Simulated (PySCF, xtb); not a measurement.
CH₈ClN₃Si, SMILES NC[Si](N)(N)Cl. The values are those of a single conformer.

Harmonic wavenumbers (cm⁻¹) from xtb with GFN2-xTB at its own minimum, in rising order: 46, 112, 136, 157, 183, 196, 217, 232, 306, 350, 432, 497, 527, 682, 751, 791, 829, 867, 939, 1010, 1043, 1101, 1282, 1320, 1478, 1509, 1516, 1572, 2961, 2976, 3379, 3407, 3468, 3477, 3509, 3517.

**Question.** What does PySCF with B3LYP-D3(BJ)/def2-SVP give at its own minimum? (The exact figures need the calculation; the answer reports its results.)

**Answer.** 81, 137, 149, 208, 234, 237, 262, 269, 328, 371, 395, 445, 477, 660, 731, 790, 821, 877, 921, 936, 1082, 1086, 1271, 1374, 1426, 1523, 1541, 1644, 3015, 3065, 3472, 3544, 3558, 3587, 3650, 3690. Paired by order, the mean absolute difference is 50 cm⁻¹ and the zero-point energies are 66.9 and 68.4 kcal/mol.
